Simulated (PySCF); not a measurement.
The scaffold ethynyl-X carries different groups X. Gas-phase values, no solvent. One relaxed conformer stands for each flexible species; it need not be the lowest. Strings in code marks are SMILES.

These are PySCF with ωB97X-D3(BJ)/def2-TZVP // B3LYP-D3(BJ)/def2-TZVP values and carry that method's errors. All candidates: neutral, multiplicity 1. Delta-SCF ions had no search for a lower state. Excitations are Tamm–Dancoff values on a coarser integration grid. The basis has no diffuse functions, so Rydberg states are missing or too high.

vertical ionisation energy (Delta-SCF): 9.46 eV
dipole moment: 0.88 D
T1 excitation (TDA): 4.69 eV

Which member has these values?
A) `C#CC1CC1`
B) `C#C[S@@](C)=O`
C) `C#CC(C)=O`
D) `C#CS`

D, `C#CS`. The others give `C#CC(C)=O`: 10.21 eV, 3.08 D, 3.63 eV; `C#C[S@@](C)=O`: 9.37 eV, 3.84 D, 4.62 eV; `C#CC1CC1`: 9.52 eV, 0.95 D, 5.51 eV
